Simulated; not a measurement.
All-electron atom: the gadolinium ion Gd2+ in [Xe] 4f7 5d1.

Calculated with a radial shooting solver on a logarithmic mesh with Libxc functionals: scalar-relativistic Kohn-Sham, PW91, spin-unpolarised, spherical densities, point nucleus.

Energy parts (hartree):
| part | energy |
|---|---|
| total | -11271.7367 |
| kinetic | 12104.5874 |
| electron-nucleus | -27463.9228 |
| Hartree | 4337.1200 |
| exchange-correlation | -249.5212 |

Orbitals (lengths in bohr, moments of r in powers of bohr; <r^-3> diverges for s and p1/2; r(max) is where P^2 peaks):
orbital  occ.  eigenvalue (hartree)   r(max)      <r>  <r^-3>
1s          2             -1842.013  0.01392  0.02190       -
2s          2             -304.5680  0.07900  0.09327       -
2p          6             -271.0869  0.06394  0.08236   11430
3s          2             -67.91366   0.2242   0.2444       -
3p          6             -57.54319   0.2200   0.2430    2398
3d         10             -43.85479   0.1800   0.2211   323.3
4s          2             -14.08390   0.5155   0.5528       -
4p          6             -10.66558   0.5380   0.5851   535.3
4d         10              -5.93773   0.5587   0.6359   60.39
5s          2              -2.33740    1.195    1.331       -
5p          6              -1.50878    1.354    1.551   73.58
4f          7              -0.82887   0.5666   0.8607   8.118
5d          1              -0.55988    1.880    2.372   3.840
6s          0              -0.55530    3.066    3.423       -
6p          0              -0.39987    3.812    4.170   9.235

The highest occupied level is 5d at -15.235 eV. For comparison, the ionisation energy in NIST's Atomic Spectra Database is 20.54 eV (semi-empirical). In exact Kohn-Sham theory the highest level is minus the ionisation energy, but local and semilocal functionals leave it too shallow, through self-interaction and a potential that decays too fast; potentials with the right tail come closer. Summed over all electrons, <r^2> = 42.61 bohr^2, which gives a Langevin (diamagnetic) susceptibility term of -33.7 x 10^-6 cm^3/mol.

Beside tabulated values, note that spin-unpolarised runs miss the spin-polarisation part of the exchange energy of open shells.

The run behind this took 0.18 s (wall time) on one thread of Arm Neoverse V1. The host was shared with other jobs.
